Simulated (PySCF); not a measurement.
## Simulated absorption spectrum

Species: C₈H₉N.
SMILES: `[H]/N=C\C1=CC=CCC=C1`

The calculation used TDDFT CAM-B3LYP/def2-SVPD, vertical, gas phase, core orbitals frozen in the response (PySCF). The structure is a single PBE0-D3(BJ)/def2-SVP conformer in the gas phase; no vibrational or solvent corrections. Torsions of this conformer, `[H]/[N:1]=[CH:2]\[C:3]1=[CH:4][CH:5]=[CH:6][CH2:7][CH:8]=[CH:9]1`: N1–C2–C3–C4 175°.

Each state is given a Gaussian of 0.4 eV full width at half maximum, with ε(max) = 2.175×10⁸ f / Δν̃ (Δν̃ the width in cm⁻¹). The width is an assumption, not a result. The curve ends short of the highest state used, and states not computed would add to its high-energy end.

λ (nm), ε (L mol⁻¹ cm⁻¹) and a bar:
```
    208.0      18336 #########################
    211.3      22142 ##############################
    214.6      19984 ###########################
    217.9      13821 ###################
    221.2       7503 ##########
    224.5       3279 ####
    227.8       1217 ##
    231.1        498 #
    234.4        426 #
    237.7        630 #
    241.0        916 #
    244.2       1154 ##
    247.5       1300 ##
    250.8       1381 ##
    254.1       1543 ##
    257.4       2005 ###
    260.7       2996 ####
    264.0       4650 ######
    267.3       6891 #########
    270.6       9380 #############
    273.9      11580 ################
    277.2      12949 ##################
    280.5      13158 ##################
    283.8      12208 #################
    287.1      10398 ##############
    290.4       8175 ###########
    293.7       5963 ########
    297.0       4056 #####
    300.2       2622 ####
    303.5       1575 ##
    306.8        894 #
    310.1        482 #
    313.4        247 
    316.7        121 
    320.0         57 
    323.3         26
```

Question: Locate the maxima and give the states behind the curve.

Answer: 279 nm (4.44 eV), ε about 13000, made up of S1 (99%); 212 nm (5.86 eV), ε about 22000, made up of S4 (100%) (ε in L mol⁻¹ cm⁻¹; maxima over ε = 5, shares over 10%). The states used: S1 4.43 eV (f 0.195); S2 4.73 eV (f 0.0070); S3 5.03 eV (f 0.017); S4 5.86 eV (f 0.329); S5 6.46 eV (f 0.031); S6 6.56 eV (f 0.017).

Question: Does any computed singlet lie in the visible range?

Answer: No computed singlet lies in the visible range (380 to 750 nm); the lowest, at 280 nm, stands 1.17 eV above its violet end (3.26 eV).

Question: What would ε be at 5.86 eV, the highest of these maxima, with half the width (0.2 eV)?

Answer: About 44300 L mol⁻¹ cm⁻¹ against 22200, a factor of about 2.00; a lone state at its own centre would give exactly 2.

Question: On this curve, what absorbance would a 10⁻³ mol/L sample give at 248 nm over a 1 cm path?

Answer: 248 nm is 4.999 eV, where ε is about 1300 L mol⁻¹ cm⁻¹, so A = ε c l ≈ 1.3 (Beer–Lambert, with the gas-phase spectrum and the assumed width).

The TDDFT CAM-B3LYP/def2-SVPD run behind this (18 atoms in its input) took 47 s of wall time on one thread of AMD EPYC 9R14, with a peak memory of 1.2 GiB. The host was shared, so the time is rough.
